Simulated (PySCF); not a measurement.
B3LYP has the VWN-RPA correlation part, as in Gaussian. 

Level of theory: PySCF 2.14.0 with B3LYP-D3(BJ)/def2-TZVP.

```python
import json, numpy as np
from pyscf import gto, dft
from fastk import lowrank_exchange
atoms = """
C     -0.092269     0.024923     0.114277
F      1.193202    -0.324600    -0.031744
H     -0.298994     1.074088    -0.039794
H     -0.801940    -0.774411    -0.042739
"""
def scf(charge, spin, dm0=None):
    mol = gto.M(atom=atoms, basis='def2-tzvp', ecp={}, charge=charge, spin=spin, verbose=4, max_memory=3780)
    mf = dft.KS(mol, xc='b3lyp').density_fit(auxbasis="def2-universal-jkfit")
    mf.disp = 'd3bj'
    mf.grids.level = 3
    mf.conv_tol = 1e-8
    mf.max_cycle = 60
    mf.kernel(dm0)
    if not mf.converged:
        mf = mf.newton().run(mf.mo_coeff, mf.mo_occ).undo_soscf()
    return mf
mf = scf(0, 1)
lowrank_exchange(mf)  # same exchange matrices as the stock routine, built faster for response steps
mo, _, stable, _ = mf.stability(return_status=True)
if not stable:
    mf.kernel(mf.make_rdm1(mo, mf.mo_occ))
e, occ = np.ravel(mf.mo_energy), np.ravel(mf.mo_occ)
ev = 27.211386245988
occupied, empty = np.sort(e[occ > 0]) * ev, np.sort(e[occ == 0]) * ev
print("highest occupied levels (eV):", np.round(occupied[-6:], 3))
print("lowest empty levels (eV):", np.round(empty[:6], 3))
res = dict(converged=bool(mf.converged), energy=mf.e_tot, dispersion=float(mf.get_dispersion()) if mf.do_disp() else 0.0, nlc=bool(mf.do_nlc()), nao=mf.mol.nao, cycles=mf.cycles,
           occupied=occupied[-8:].tolist(), empty=empty[:8].tolist(), dipole=mf.dip_moment().tolist(), s2=float(mf.spin_square()[0]),
           mulliken=mf.mulliken_pop(verbose=3)[1].tolist(), meta_lowdin=mf.mulliken_meta(verbose=3)[1].tolist())
res["spin_pop"] = mf.mulliken_spin_pop(verbose=3)[1].tolist()
json.dump(res, open("result.json", "w"))
```

Output (fastk is a local helper that only speeds up exchange builds; the second block of atomic charges is the meta-Löwdin one):

```
nuclear repulsion = 32.1342654208258
number of shells = 30
number of NR pGTOs = 108
number of NR cGTOs = 74
basis = def2-tzvp
ecp = {}

******** <class 'pyscf.df.df_jk.DFUKS'> ********
method = DFUKS
initial guess = minao
damping factor = 0
level_shift factor = 0
DIIS = <class 'pyscf.scf.diis.CDIIS'>
diis_start_cycle = 1
diis_space = 8
diis_damp = 0
SCF conv_tol = 1e-08
SCF conv_tol_grad = None
SCF max_cycles = 60
direct_scf = False
number electrons alpha = 9  beta = 8
XC library pyscf.dft.libxc version 7.1.2
    S. Lehtola, C. Steigemann, M. J. T. Oliveira, and M. A. L. Marques,  SoftwareX 7, 1–5 (2018)
XC functionals = b3lyp
    P. J. Stephens, F. J. Devlin, C. F. Chabalowski, and M. J. Frisch,  J. Phys. Chem. 98, 11623 (1994)
radial grids:
    Treutler-Ahlrichs [JCP 102, 346 (1995); DOI:10.1063/1.469408] (M4) radial grids

becke partition: Becke, JCP 88, 2547 (1988); DOI:10.1063/1.454033
grids dens level: 3
symmetrized grids: False
small_rho_cutoff = 0
tot grids = 48000
******** <class 'pyscf.df.df.DF'> ********
auxbasis = def2-universal-jkfit
Calc dispersion correction with DFTD3.
Parameters: xc=b3lyp, version=d3bj, atm=False
init E= -139.175917543471
  alpha nocc = 9  HOMO = -0.166828716825794  LUMO = 0.042448279609921
  beta  nocc = 8  HOMO = -0.405172821910377  LUMO = -0.166828716825805

WARN: HOMO -0.166828716825794 >= LUMO -0.166828716825805

cycle= 1 E= -139.112034080301  delta_E= 0.0639  |g|= 0.286  |ddm|= 0.988
  alpha nocc = 9  HOMO = -0.208522015924956  LUMO = 0.0588128963349206
  beta  nocc = 8  HOMO = -0.312195139845866  LUMO = -0.0695356634538946
  HOMO = -0.208522015925  LUMO = -0.0695356634539  gap/eV = 3.78201
cycle= 2 E= -139.069974677715  delta_E= 0.0421  |g|= 0.479  |ddm|= 0.351
  alpha nocc = 9  HOMO = -0.21945031083051  LUMO = 0.0675083551853541
  beta  nocc = 8  HOMO = -0.376693098992501  LUMO = -0.0689778423174232
  HOMO = -0.219450310831  LUMO = -0.0689778423174  gap/eV = 4.09456
cycle= 3 E= -139.137158760853  delta_E= -0.0672  |g|= 0.0306  |ddm|= 0.223
  alpha nocc = 9  HOMO = -0.226194579371533  LUMO = 0.0662032251738999
  beta  nocc = 8  HOMO = -0.377030768140752  LUMO = -0.0700127168855005
  HOMO = -0.226194579372  LUMO = -0.0700127168855  gap/eV = 4.24992
cycle= 4 E= -139.13751561563  delta_E= -0.000357  |g|= 0.00694  |ddm|= 0.021
  alpha nocc = 9  HOMO = -0.224450039660123  LUMO = 0.0670962583635166
  beta  nocc = 8  HOMO = -0.375379775938878  LUMO = -0.0662955773162679
  HOMO = -0.22445003966  LUMO = -0.0662955773163  gap/eV = 4.30360
cycle= 5 E= -139.137543858659  delta_E= -2.82e-05  |g|= 0.00311  |ddm|= 0.00693
  alpha nocc = 9  HOMO = -0.22562497134243  LUMO = 0.0668592940639009
  beta  nocc = 8  HOMO = -0.375962117336179  LUMO = -0.0669025889361876
  HOMO = -0.225624971342  LUMO = -0.0669025889362  gap/eV = 4.31906
cycle= 6 E= -139.137549265937  delta_E= -5.41e-06  |g|= 0.000879  |ddm|= 0.00304
  alpha nocc = 9  HOMO = -0.2255069808588  LUMO = 0.0669224307901319
  beta  nocc = 8  HOMO = -0.375733494455751  LUMO = -0.0665796512050996
  HOMO = -0.225506980859  LUMO = -0.0665796512051  gap/eV = 4.32463
cycle= 7 E= -139.137549927656  delta_E= -6.62e-07  |g|= 0.000127  |ddm|= 0.00118
  alpha nocc = 9  HOMO = -0.225523083290813  LUMO = 0.0669154718799591
  beta  nocc = 8  HOMO = -0.375751387037614  LUMO = -0.066592106401874
  HOMO = -0.225523083291  LUMO = -0.0665921064019  gap/eV = 4.32473
cycle= 8 E= -139.137549944308  delta_E= -1.67e-08  |g|= 3.32e-05  |ddm|= 0.000194
  alpha nocc = 9  HOMO = -0.225523455215018  LUMO = 0.066915574983453
  beta  nocc = 8  HOMO = -0.375751498322629  LUMO = -0.0665939051764006
  HOMO = -0.225523455215  LUMO = -0.0665939051764  gap/eV = 4.32469
cycle= 9 E= -139.13754994494  delta_E= -6.33e-10  |g|= 6.32e-06  |ddm|= 3.09e-05
  alpha nocc = 9  HOMO = -0.225522891417839  LUMO = 0.0669153687735911
  beta  nocc = 8  HOMO = -0.375752748176108  LUMO = -0.0665939942837106
  HOMO = -0.225522891418  LUMO = -0.0665939942837  gap/eV = 4.32468
Extra cycle  E= -139.13754994497  delta_E= -2.94e-11  |g|= 3.61e-06  |ddm|= 1.17e-05
converged SCF energy = -139.13754994497  <S^2> = 0.75360223  2S+1 = 2.003599
uhf_internal: lowest eigs of H = [0.44794142 0.44822498 0.45602391]
<class 'pyscf.df.df_jk.DFUKS'> wavefunction is stable in the internal stability analysis
highest occupied levels (eV): [-13.911 -13.149 -12.214 -10.377 -10.225  -6.137]
lowest empty levels (eV): [-1.812  1.633  1.821  2.006  2.266  3.053]
Calc dispersion correction with DFTD3.
Parameters: xc=b3lyp, version=d3bj, atm=False
Dipole moment(X, Y, Z, Debye): -1.27027,  0.34600, -0.23988
 ** Mulliken atomic charges   ( Nelec_alpha | Nelec_beta ) **
charge of  0C =     -0.04282  (     3.51491      2.52790 )
charge of  1F =     -0.19203  (     4.63348      4.55855 )
charge of  2H =      0.11743  (     0.42580      0.45677 )
charge of  3H =      0.11742  (     0.42580      0.45677 )
 ** Mulliken pop alpha/beta on meta-lowdin orthogonal AOs **
 ** Mulliken atomic charges   ( Nelec_alpha | Nelec_beta ) **
charge of  0C =     -0.00676  (     3.47949      2.52727 )
charge of  1F =     -0.24396  (     4.66991      4.57405 )
charge of  2H =      0.12536  (     0.42530      0.44934 )
charge of  3H =      0.12536  (     0.42530      0.44934 )
 ** Mulliken Spin Density (per atom)  **
spin density of  0 C =      0.98701
spin density of  1 F =      0.07493
spin density of  2 H =     -0.03097
spin density of  3 H =     -0.03097
```

Cost: very roughly 22 core-seconds.
